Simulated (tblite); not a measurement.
Compound: C5H13ClOSi2.
SMILES with atom numbers: `[CH3:1][CH2:2][O:3]/[C:4](=[CH:5]/[SiH3:6])[SiH2:7][CH2:8][Cl:9]` (hydrogens: H10, H11, H12 on C1; H13, H14 on C2; H15 on C5; H16, H17, H18 on Si6; H19, H20 on Si7; H21, H22 on C8)

Structure optimised with GFN2-xTB, isolated species.

Question: What internal coordinates does the optimisation give?

Answer: 
| bond | length (Å) | order |
| --- | --- | --- |
| C1–C2 | 1.520 | single |
| C2–O3 | 1.414 | single |
| O3–C4 | 1.370 | single |
| C4=C5 | 1.334 | double |
| C5–Si6 | 1.872 | single |
| C4–Si7 | 1.891 | single |
| Si7–C8 | 1.916 | single |
| C8–Cl9 | 1.785 | single |
| C1–H10, C1–H11, C1–H12 | 1.087 | single |
| C2–H13, C2–H14 | 1.099 | single |
| C5–H15 | 1.084 | single |
| Si6–H16, Si6–H17, Si6–H18 | 1.466 | single |
| Si7–H19, Si7–H20 | 1.463 | single |
| C8–H21, C8–H22 | 1.087 | single |

Bonds in one row agree within 0.01 Å and their mean is given. Orders are formal, as drawn. A selection of angles:
| angle | degrees |
| --- | --- |
| C2–C1–H10 | 109.8 |
| H10–C1–H11 | 109.2 |
| C1–C2–O3 | 108.2 |
| C1–C2–H13 | 110.2 |
| O3–C2–H13 | 109.7 |
| H13–C2–H14 | 108.5 |
| C2–O3–C4 | 119.6 |
| O3–C4–C5 | 126.0 |
| O3–C4–Si7 | 104.8 |
| C5–C4–Si7 | 129.3 |
| C4–C5–Si6 | 125.8 |
| C4–C5–H15 | 118.6 |
| Si6–C5–H15 | 115.6 |
| C5–Si6–H16 | 110.4 |
| C5–Si6–H17 | 106.9 |
| C5–Si6–H18 | 112.1 |
| H16–Si6–H17 | 108.6 |
| C4–Si7–C8 | 106.8 |
| C4–Si7–H19 | 108.8 |
| C4–Si7–H20 | 112.7 |
| C8–Si7–H19 | 106.6 |
| C8–Si7–H20 | 108.7 |
| H19–Si7–H20 | 112.8 |
| Si7–C8–Cl9 | 109.0 |
| Si7–C8–H21 | 112.9 |
| Cl9–C8–H21 | 106.6 |
| H21–C8–H22 | 108.6 |

Dihedral angles: C1–C2–O3–C4 180° (antiperiplanar); C2–O3–C4–C5 0° (synperiplanar); O3–C4–C5–Si6 179° (antiperiplanar); O3–C4–Si7–C8 -73° (synclinal); C4–Si7–C8–Cl9 -64° (synclinal). The mirror-image conformer, all signs reversed, is as good.

Of the pairs four or more bonds apart, C2···H15 is among the closest relative to their van der Waals radii: 2.53 Å, 87 % of the sum of Bondi's values. Si7 (SiH2 silicon) is tetrahedral (angles from 106.6° to 112.8°). Si6 (SiH3 silicon) is tetrahedral (angles from 106.9° to 112.1°). The C–C distances run from 1.334 Å (C4=C5, drawn double) to 1.520 Å (C1–C2, drawn single), a spread of 0.186 Å. The C–Si distances run from 1.872 Å (C5–Si6, drawn single) to 1.916 Å (Si7–C8, drawn single), a spread of 0.044 Å. The 2 C–O bonds span 1.370 Å (O3–C4, drawn single) to 1.414 Å (C2–O3, drawn single), a spread of 0.044 Å. O3 (ether oxygen) is bent (angle 119.6°).

Point group: C1 (no symmetry element, even within 0.4 Å). Its GFN2-xTB frequencies are all real (lowest 22 cm⁻¹). The numbers are those of one conformer.

These are computed values.

Wall times with 22 atoms in the input: GFN2-xTB harmonic vibrations run, 2.3 s; GFN2-xTB geometry optimisation, 4.5 s. They ran on one thread of Arm Neoverse N1. This isn't a like-for-like benchmark. The hosts were shared with other jobs.
